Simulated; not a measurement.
PBE exchange is replaced step by step with exact exchange (0 % is PBE, 25 % PBE0; no dispersion term), basis def2-SVP. System: GaEt2Br (C4H10BrGa). The state is a singlet with charge 0. Geometry: r2SCAN-D4/def2-SVP.

Geometry of the singlet:

```tsv
atom	x (Å)	y (Å)	z (Å)
Ga1	0.071	-0.137	0.077
C2	1.306	0.890	-1.060
C3	2.786	0.523	-0.951
H4	1.138	1.960	-0.831
H5	0.941	0.761	-2.098
H6	3.405	1.129	-1.633
H7	3.169	0.677	0.071
H8	2.960	-0.537	-1.195
C9	-1.854	0.107	0.414
C10	-2.533	-0.972	1.255
H11	-2.339	0.211	-0.575
H12	-1.957	1.103	0.887
H13	-3.602	-0.752	1.411
H14	-2.464	-1.963	0.778
H15	-2.064	-1.069	2.247
Br16	1.036	-1.931	1.203
```

| exact exchange (%) | HOMO (eV) | LUMO (eV) | gap (eV) |
| --- | --- | --- | --- |
| 0 | -6.02 | -1.63 | 4.39 |
| 15 | -6.76 | -1.18 | 5.58 |
| 25 | -7.26 | -0.88 | 6.39 |
| 40 | -8.02 | -0.42 | 7.60 |

(1) Fit a straight line to the column «gap (eV)» against the share of exact exchange and predict its value at 10 %.

Answers

(1) With x = exact exchange (%) and y = gap (eV): mean x = 20, mean y = 5.99; Σ(x − x̄)(y − ȳ) = 68.25, Σ(x − x̄)² = 850; slope b = 0.08029, intercept a = ȳ − b·x̄ = 4.384. The residuals of the fitted rows reach 0.01. At x = 10 the line gives 4.384 + (0.08029 × 10) = 5.19; the run gave 5.18, 0.01 less than the line.

Run times: 5 timed runs behind this (inputs of 16 atoms) took 3.4 to 7.5 s of wall time each (median 6 s), on 2 threads of AMD EPYC 7R13. Launch command: `dft run in.yaml --threads 2 --pin off --events-out ev --progress --plain --max-ram 32768MiB --backend cpu`. The hosts were shared, so the times are rough. The program was a development build.
